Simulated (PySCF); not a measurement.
In(F)3(HOMe) (CH4F3InO), SMILES OC.[F][In]([F])[F] (of its parts, which are bonded in the computed structure), neutral, multiplicity 1.

Geometry optimised at B3LYP-D3(BJ)/def2-SVP. The structure was generated by enumeration; whether it is a known compound was not checked. The def2 effective core potentials stand for the cores of In; spin–orbit coupling is left out.

Two levels are set side by side: TDDFT-PBE/def2-SVPD (PySCF) and TDDFT-M06-2X/def2-SVPD (PySCF). Vertical, same geometry. The lowest singlet is HOMO→LUMO 97 % with PBE and HOMO−3→LUMO 42 %, HOMO−1→LUMO 36 % with the other functional; states are paired by order. Differences are taken from unrounded values.

| quantity | TDDFT-M06-2X | TDDFT-PBE | TDDFT-PBE minus TDDFT-M06-2X |
|---|---|---|---|
| lowest singlet excitation (eV) | 7.03 | 5.05 | -1.99 |
| lowest triplet excitation (TDA) (eV) | 6.50 | 4.78 | -1.72 |
| first bright state (f over 0.05) (eV) | 7.30 | 6.85 | -0.45 |
| its oscillator strength | 0.07 | 0.06 | 0.00 |

A lower first singlet is the usual sign of a functional without exact exchange. Differences between two approximate levels are no errors against the true value.

Rough cost on one machine, each run with all the roots and properties that it gave: TDDFT-M06-2X against TDDFT-PBE about 10 times.
